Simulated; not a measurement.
One change: `C=C[O][GeH2][F]` becomes `C=COBO`.

PBE0-D4/def2-TZVP geometries, multiplicity 1. Each molecule was computed in one conformer, which needn't be the lowest.

Scalar relativity is left out up to krypton.

```
                                                                                  property  `C=C[O][GeH2][F]`
                                                     LUMO energy (ωB97M-V/def2-TZVPP) / eV               1.97
ideal-gas entropy at 298 K and 1 bar (rigid rotor, harmonic PBE0-D4/def2-TZVP) / J/(mol·K)                343
                                            size of the dipole moment (PBE/def2-TZVPP) / D               1.86
                                            zero-point energy (PBE0-D4/def2-TZVP) / kJ/mol              171.7
                                                       HOMO–LUMO gap (PBE/def2-TZVPP) / eV               5.02
                                                         LUMO energy (PBE/def2-TZVPP) / eV              -0.87
```

(1) What does the change do to each property? (Estimate.)

Answers

(1) The calculation gave: 
```
                                                                                  property  `C=COBO`  shift
                                                     LUMO energy (ωB97M-V/def2-TZVPP) / eV      2.13   0.16
ideal-gas entropy at 298 K and 1 bar (rigid rotor, harmonic PBE0-D4/def2-TZVP) / J/(mol·K)       312    -31
                                            size of the dipole moment (PBE/def2-TZVPP) / D      1.56  -0.30
                                            zero-point energy (PBE0-D4/def2-TZVP) / kJ/mol     198.7   27.0
                                                       HOMO–LUMO gap (PBE/def2-TZVPP) / eV      5.24   0.22
                                                         LUMO energy (PBE/def2-TZVPP) / eV     -0.84   0.03
```

With PBE0 the HOMO falls by 0.19 eV and the LUMO rises by 0.11 eV, so the gap widens by about 0.30 eV. PBE moves the HOMO by -0.19 eV and ωB97M-V by -0.21 eV. Dipoles are sizes alone; their direction can turn.

Positive LUMOs are unbound, so they and the gaps depend on the basis.

Wall times of runs on species here (10 atoms): PBE0-D4/def2-TZVPP single point (2 runs), 3.1 to 3.2 s each; B97M-V/def2-TZVPP single point (2 runs), 11 to 12 s each; wB97M-V/def2-TZVPP single point (2 runs), 12 to 14 s each; PBE0-D4/def2-TZVP relaxation (2 runs), 33 to 36 s each; PBE0-D4/def2-TZVP vibrational analysis (2 runs), 2.6 to 2.7 min each. They ran on 2 to 4 threads of Arm Neoverse V1 or Arm Neoverse V2. The hosts were shared with other jobs. The program was a development build.
